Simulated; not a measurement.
Start from `COB(N)O` and change one atom or group to get `COB(N)S`.

PBE0-D4/def2-TZVP geometries, multiplicity 1. Each molecule was computed in one conformer, which needn't be the lowest.

```
                                          property  `COB(N)O`
              HOMO–LUMO gap (PBE0/def2-TZVPP) / eV       8.44
             HOMO–LUMO gap (B3LYP/def2-TZVPP) / eV       7.83
    size of the dipole moment (PBE/def2-TZVPP) / D       1.76
size of the dipole moment (ωB97M-V/def2-TZVPP) / D       1.87
           HOMO–LUMO gap (ωB97M-V/def2-TZVPP) / eV      12.17
                HOMO energy (PBE0/def2-TZVPP) / eV      -7.57
```

Q: What does the change do to each property? (Best estimate.)

A: Computed: 
```
                                          property  `COB(N)S`  shift
              HOMO–LUMO gap (PBE0/def2-TZVPP) / eV       7.72  -0.72
             HOMO–LUMO gap (B3LYP/def2-TZVPP) / eV       7.15  -0.68
    size of the dipole moment (PBE/def2-TZVPP) / D       1.02  -0.74
size of the dipole moment (ωB97M-V/def2-TZVPP) / D       0.97  -0.90
           HOMO–LUMO gap (ωB97M-V/def2-TZVPP) / eV      11.45  -0.72
                HOMO energy (PBE0/def2-TZVPP) / eV      -7.07   0.50
```

With PBE0 the HOMO rises by 0.50 eV and the LUMO falls by 0.22 eV, so the gap narrows by about 0.72 eV. PBE moves the HOMO by 0.30 eV and ωB97M-V by 0.69 eV. Dipoles are sizes alone; their direction can turn.

B3LYP here is the variant with VWN-RPA as its local correlation; programs differ in this.

Positive LUMOs are unbound, so they and the gaps depend on the basis.

Wall-clock times of runs on species here (11 atoms): PBE0-D4/def2-TZVPP single point (2 runs), 2 to 2.9 s each; B97M-V/def2-TZVPP single point (2 runs), 7.5 to 9.5 s each; wB97M-V/def2-TZVPP single point (2 runs), 8.5 to 11 s each; PBE0-D4/def2-TZVP relaxation (2 runs), 19 to 54 s each; PBE0-D4/def2-TZVP vibrational analysis (2 runs), 1.9 to 2.3 min each. They ran on 4 threads of Arm Neoverse V1 (where recorded). Some hosts were shared, and the program was a development build.
